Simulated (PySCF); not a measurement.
From one molecule to another.

First species: C₄H₆ClN.
Atom-mapped SMILES: `[CH2:1]=[C:2]([Cl:3])/[N:4]=[CH:5]\[CH3:6]` (hydrogens: H7, H8 on C1; H9 on C5; H10, H11, H12 on C6)

Structure used (GFN2-xTB), in Å, numbered top down from 1:
```
atom  x, y, z in Å
C1    -2.417   -0.163    0.299
C2    -1.202    0.097   -0.175
Cl3   -0.848    1.745   -0.720
N4    -0.272   -0.870   -0.352
C5     0.986   -0.799   -0.276
C6     1.850    0.350    0.114
H7    -2.669   -1.164    0.598
H8    -3.155    0.607    0.421
H9     1.504   -1.723   -0.521
H10    1.315    1.062    0.738
H11    2.732   -0.010    0.637
H12    2.179    0.868   -0.788
```

Second species: C6H7FOS.
Numbering: `[CH3:1][C:2](=[O:3])[CH2:4][S:5][C:6]1=[C:7]([F:8])[CH2:9]1` (hydrogens: H10, H11, H12 on C1; H13, H14 on C4; H15, H16 on C9)

Cartesian coordinates in Å at the GFN2-xTB level; atoms count from 1:
```
atom  x, y, z in Å
C1    -1.8268    1.0524   -1.0456
C2    -1.5279    0.6290    0.3637
O3    -1.5116    1.3787    1.3018
C4    -1.2535   -0.8549    0.5495
S5    -0.0625   -1.5226   -0.6621
C6     1.3543   -0.7343   -0.1037
C7     2.0042    0.0085    0.7427
F8     2.0251    0.7551    1.8301
C9     2.8364   -0.5153   -0.3766
H10   -2.2286    2.0616   -1.0526
H11   -0.9047    1.0373   -1.6245
H12   -2.5260    0.3637   -1.5130
H13   -0.8823   -1.0501    1.5560
H14   -2.1738   -1.4166    0.3832
H15    3.5343   -1.3265   -0.1982
H16    3.1360    0.1429   -1.1859
```

Levels: PBE0/def2-SVPD for dipole moment, HOMO energy, LUMO energy, HOMO–LUMO gap, static isotropic polarisability and electronic spatial extent ⟨r²⟩ about the centre of nuclear charge; TDDFT PBE0/def2-SVPD for lowest singlet excitation; TDA PBE0/def2-SVPD for lowest triplet excitation (Tamm–Dancoff); GFN2-xTB for rotational constant A and rotational constant C. Geometries: GFN2-xTB. All species are isolated and taken at one optimised geometry, non-relativistic unless stated; the electronic structure was computed with PySCF and density fitting.

Dipoles, sizes and rotational constants follow the conformer. The torsions of the flexible species, by atom-mapped SMILES:
- `[CH2:1]=[C:2]([Cl:3])/[N:4]=[CH:5]\[CH3:6]`: C1–C2–N4–C5 -149°
- `[CH3:1][C:2](=[O:3])[CH2:4][S:5][C:6]1=[C:7]([F:8])[CH2:9]1`: C1–C2–C4–S5 48°, C2–C4–S5–C6 69°, C4–S5–C6–C7 6°

| property | column X | column Y |
| --- | --- | --- |
| dipole moment | 2.87 D | 1.88 D |
| HOMO energy | -6.45 eV | -6.79 eV |
| LUMO energy | -1.04 eV | -1.48 eV |
| HOMO–LUMO gap | 5.41 eV | 5.31 eV |
| lowest singlet excitation | 4.09 eV | 4.12 eV |
| lowest triplet excitation (Tamm–Dancoff) | 3.62 eV | 2.90 eV |
| static isotropic polarisability | 93.0 au | 75.0 au |
| electronic spatial extent ⟨r²⟩ about the centre of nuclear charge | 1480 bohr² | 736 bohr² |
| rotational constant A | 1.810 GHz | 4.156 GHz |
| rotational constant C | 0.793 GHz | 1.655 GHz |

Question: Which column belongs to which species?

Answer: Column X is the second species and column Y the first. The first has 12 atoms and 54 electrons, the second 16 and 76.

Question: How does each property change from the first species to the second?

Answer: dipole moment +0.99 D; HOMO energy +0.34 eV; LUMO energy +0.44 eV; HOMO–LUMO gap +0.10 eV; lowest singlet excitation -0.03 eV; lowest triplet excitation (Tamm–Dancoff) +0.72 eV; static isotropic polarisability +18.0 au; electronic spatial extent ⟨r²⟩ about the centre of nuclear charge +744 bohr²; rotational constant A -2.346 GHz; rotational constant C -0.862 GHz.

On the first: The polarisability is 11.11 Å³ as a volume (1 au = 0.148185 Å³), or 1.39 au for each of the 54 electrons. In atomic units the dipole is 0.74 e·bohr (1 au = 2.5417 D).

On the second: The dipole equals about 9.6 × 10⁻³⁰ C·m (1 D = 3.33564 × 10⁻³⁰ C·m). A dipole of 2.87 D is allowed in C1, and pure rotational transitions are dipole-allowed. GFN2-xTB frequencies show an imaginary mode (24i cm⁻¹), so this geometry is no minimum at that level.

Timing: of two timed runs behind this (TDDFT PBE0/def2-SVPD; inputs of 12 to 16 atoms), the shorter took 25 s of wall time and the longer 63 s, on one thread of Arm Neoverse V1 or Arm Neoverse V2. The hosts were shared, so the times are rough.
